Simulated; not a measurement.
A set of 12 reactions (ligand exchange), with CCSD(T)/CBS values in kJ/mol:

```csv
reaction,ΔE
`C=[C]([AlH2])[SiH2]O` + CH₃NH₂ → `C[NH][AlH2]` + `C=C[SiH2]O`,-82.3
`C[SiH](S)N[SiH3]` + `OC1=CC1` → `[SiH3]OC1=CC1` + `C[SiH](N)S`,-25.2
`B/C=C/O[SiH3]` + `[CH3][In]([OH])[F]` → `[CH3][In]([F])[O][SiH3]` + `B/C=C/O`,-35.0
`C#CBP` + `O[SiH2]O` → `O[SiH2]OP` + `BC#C`,46.7
`C[O][Al]([OH])[SH]` + `O[SiH3]` → `C[O][Al]([OH])[O][SiH3]` + H₂S,-50.3
`CO[SiH](N)F` + `N[SiH](S)Cl` → `N[Si@H](F)S[Si@@H](N)Cl` + CH₃OH,48.1
`C[SiH2][O][ZnH]` + `[OH][GeH3]` → `[ZnH][O][GeH3]` + `C[SiH2]O`,12.5
`C#CBP` + H₂Se → `P[SeH]` + `BC#C`,14.3
`BC(=N)CF` + `CNC` → `BN(C)C` + `N=CCF`,-171.9
`N=C(F)BS` + `N[SiH3]` → `[SiH3]NBS` + `N=CF`,-94.2
`B[SiH2]B(C)[SiH3]` + `CCN[SiH2]Cl` → `BN(CC)[SiH2]Cl` + `CB([SiH3])[SiH3]`,-151.0
`N[SiH2]C(F)[SiH3]` + `BCO` → `BCO[SiH3]` + `N[SiH2]CF`,-94.8
```

Program: an electronic-structure code. Geometries: PBE0-D4/def2-TZVP. ΔE: electronic, gas phase. CBS: MP2 limit from def2 TZ/QZ plus the TZ coupled-cluster correction, frozen cores. This one scheme is used for every species. Double bonds are as drawn, so ΔE can hold a change between cis and trans. Functionals use def2-TZVPP. B3LYP here is the variant with VWN-RPA as its local correlation; programs differ in this. def2 core potentials past Kr. For Ge, In, Se outer-core shells are correlated without core-valence functions, which leaves a few kJ/mol of doubt a bond. Scalar relativity is left out up to krypton. Each species was taken in one conformer, which may not be the lowest. Close contacts that the SMILES don't draw, and that count in the energies: O···B 1.68 Å in `BCO`.

Problem. Give the mean, mean absolute and largest difference (level minus CCSD(T)/CBS, kJ/mol) for: r2SCAN-D4, B3LYP-D4, ωB97X-V, ωB97M-V, B2PLYP, PBE, PBE0, B3LYP, HF/def2-TZVPP, SCS-MP2/def2-TZVPP, CCSD(T)/def2-TZVPP, HF/def2-QZVPP, HF/CBS(def2), MP2/CBS(def2). (Best estimate.)

Solution. The calculation gave: 
```
             level  mean  mean absolute  largest
         r2SCAN-D4   2.3            3.7      8.9
          B3LYP-D4  -1.3            2.0     -6.3
           ωB97X-V   0.1            1.1     -5.4
           ωB97M-V  -0.5            1.7     -6.3
            B2PLYP  -1.5            3.2      8.5
               PBE   6.1            7.6     19.2
              PBE0   3.6            4.3     11.4
             B3LYP  -1.0            4.3     11.9
     HF/def2-TZVPP  -8.6           15.3    -54.8
SCS-MP2/def2-TZVPP  -3.0            3.9     -8.8
CCSD(T)/def2-TZVPP   0.1            1.7      3.9
     HF/def2-QZVPP  -9.3           16.3    -57.1
      HF/CBS(def2)  -9.4           16.4    -57.4
     MP2/CBS(def2)  -1.2            2.3     -7.0
```

The largest T1 diagnostic in the set is 0.017, for `C#CBP` (customary mark 0.02).

CCSD(T)/CBS is a level of theory with its own doubt, and the functionals carry their triple-zeta basis error, so these figures describe this set and don't rank the functionals.

Wall times of runs on species here (3 to 15 atoms): PBE0-D4/def2-TZVPP single point (46 runs), 0.25 to 12 s each on 2 to 4 threads, plus one NVIDIA H100 GPU for 5 of the runs; wB97X-V/def2-TZVPP single point (46 runs), 0.45 to 20 s each on 2 to 4 threads, plus one NVIDIA H100 GPU for 5 of the runs; CCSD(T)/def2-QZVPP single point (8 runs), 7.5 s to 5.7 min each on 2 to 4 threads, plus one NVIDIA H100 GPU for 2 of the runs; PBE0-D4/def2-TZVP vibrational analysis (36 runs), 2.9 s to 5 min each on 2 to 4 threads, plus one NVIDIA H100 GPU for 4 of the runs. They ran on various AMD EPYC, Arm Neoverse and Intel Xeon processors (where recorded). Some hosts and some GPUs were shared, so the times are rough. The program was a development build.
